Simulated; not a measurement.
Question: Isoelectronic series with 6 electrons, all held in the configuration [He] 2s2 2p2, which need not be the ground one along the series. Method: scalar-relativistic Kohn-Sham, PBE, spin-polarised, spherical densities, finite nucleus; open shells are filled with parallel spins first (spin-orbit coupling, left out, can overturn this in heavy ions); Fermi nuclear charge, rms radius of each element as measured or else 0.836 A^(1/3) + 0.57 fm; computed with a radial shooting solver on a logarithmic mesh with Libxc functionals. Total energies (hartree) and orbital eigenvalues (Ry) (* marks an orbital that is empty in some or all of the ions):

ion,E (hartree),2p down*,2p up,2s down
Pr53+,-5276.8382,-767.9349,-772.5504,-811.4988
Ho61+,-6939.6802,-1016.235,-1021.552,-1084.679
Re69+,-8884.6941,-1302.713,-1308.747,-1409.016
Bi77+,-11146.1986,-1629.137,-1635.905,-1792.222
Pa85+,-13770.7967,-1997.555,-2005.082,-2244.997
Bh101+,-20398.6776,-2870.173,-2879.313,-3427.656
Mc109+,-24634.0875,-3380.192,-3390.211,-4214.173

Estimate the row of Es93+.

Answer: E (hartree) -16823.6975; 2p down* -2410.331; 2p up -2418.645; 2s down -2782.633.

Cost: 8 timed runs behind this took 0.07 to 0.08 s of wall time each (median 0.07 s), on one thread (processor not recorded).
